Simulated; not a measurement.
Neutral einsteinium inside a hard spherical wall (all orbitals vanish at R), configuration held at [Rn] 5f11 7s2 and not refilled when levels cross. Method: scalar-relativistic Kohn-Sham, PBE, spin-unpolarised, spherical densities, point nucleus; computed with a radial shooting solver on a logarithmic mesh with Libxc functionals. Eigenvalues in eV, with the zero of energy where the potential of the charges vanishes at infinity; a dash marks a level that is unbound or too diffuse for the functional's potential to be trusted. A positive occupied level is held by the wall or, in an anion where self-interaction has pushed it up, behind a barrier. The pressure on the wall is -dE/dV.

R (bohr)  E (hartree)  kinetic (hartree)    e(6s)    e(6p)   e(5f)   e(7s)  e(7p, empty)  e(6d, empty)  pressure (GPa)
free      -33831.0263          41332.662  -58.164  -24.527  -4.529  -4.009        -0.850        -0.626               0
20        -33831.0263          41332.662  -58.164  -24.527  -4.529  -4.009        -0.848        -0.625        < 0.0001
15        -33831.0263          41332.662  -58.163  -24.526  -4.528  -4.007        -0.823        -0.618        0.000106
10        -33831.0246          41332.681  -58.047  -24.411  -4.414  -3.912        -0.415        -0.448          0.0414
8         -33831.0136          41332.764  -57.648  -24.018  -4.021  -3.532         0.547         0.021           0.452
7         -33830.9927          41332.893  -57.154  -23.537  -3.535  -2.979         1.738         0.599            1.56
6         -33830.9366          41333.186  -56.259  -22.681  -2.650  -1.764         4.131         1.694            5.80
5         -33830.7753          41333.937  -54.587  -21.124  -0.970   1.119         9.365         3.894            25.3
4         -33830.2206          41336.422  -50.910  -17.740   2.874   9.178        22.599         9.095             151
3.5       -33829.4309          41339.934  -47.111  -14.094   7.031  18.860        37.136        14.762             444

Cost: 10 timed runs behind this took 0.14 to 0.18 s of wall time each (median 0.17 s), on one thread (processor not recorded).
